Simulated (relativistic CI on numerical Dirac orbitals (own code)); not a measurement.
## Sensitivity of the levels of Mt LXII to α and to the nuclear radius

Method of calculation: Dirac-Coulomb-Breit CI, orbitals from a KLI potential per configuration, derivatives by finite differences, unscaled Slater integrals, QED left out (own radial code, finite nucleus).

CI space (outside the closed core [Ar] 3d10): 4s2 4p6 4d10 4f2, 4s2 4p6 4d9 4f3, 4s2 4p5 4d10 4f3, 4s2 4p6 4d10 4f 5s, 4s2 4p6 4d10 4f 5p, 4s2 4p6 4d10 5s2, 4s 4p6 4d10 4f3, 4s2 4p6 4d9 4f2 5s. Levels of other configurations are missing.

With x = (α/α₀)² − 1 an excitation energy changes as ω = ω₀ + qx; K = 2q/ω₀ is the relative enhancement. Terms are leading LS components, so labels can repeat. The field-shift factor is F = δν/δ⟨r²⟩ for the transition from the lowest level.

Lowest level 4s2 4p6 4d10 4f2 3H_4.

```tsv
Level	ω₀ (cm⁻¹)	q (cm⁻¹)	F (GHz/fm²)
4s2 4p6 4d10 4f2 3F_2	51950	6253	3.74
4s2 4p6 4d10 4f2 3P_0	188720	15490	14
4s2 4p6 4d10 4f2 3H_5	310408	295300	89.5
4s2 4p6 4d10 4f2 1G_4	335668	295400	90.7
4s2 4p6 4d10 4f2 3F_3	340265	298300	91.4
4s2 4p6 4d10 4f2 1I_6	401209	299400	96
4s2 4p6 4d10 4f2 3P_2	405253	296800	94.6
4s2 4p6 4d10 4f2 3P_1	443888	302200	97.5
4s2 4p6 4d10 4f2 3H_6	651760	581700	179
4s2 4p6 4d10 4f2 3F_4	659582	593100	181
4s2 4p6 4d10 4f2 1D_2	734239	593100	185
4s2 4p6 4d10 4f2 1S_0	871734	587700	192
4s2 4p6 4d9 4f3 5H°_4	3046584	33740	417
4s2 4p6 4d9 4f3 5H°_3	3059291	47470	420
4s2 4p6 4d9 4f3 5G°_2	3068680	44970	417
4s2 4p6 4d9 4f3 3H°_5	3075028	32420	418
4s2 4p6 4d9 4f3 3L°_7	3096606	23950	418
4s2 4p6 4d9 4f3 3K°_6	3097585	25910	418
4s2 4p6 4d9 4f3 3D°_2	3107483	40570	420
4s2 4p6 4d9 4f3 3P°_1	3128056	44940	422
4s2 4p6 4d9 4f3 3G°_4	3147016	36450	423
4s2 4p6 4d9 4f3 3F°_3	3166679	39840	422
4s2 4p6 4d9 4f3 5D°_0	3192726	55710	429
```

At this charge energies of transitions that change n are usually good to better than 1 %, and those within a shell (Δn = 0) to a few per cent.

Problem. Which transition from the lowest level has the largest |K|?

Solution. 4s2 4p6 4d10 4f2 3H_5 at 310408 cm⁻¹, K = 1.9.
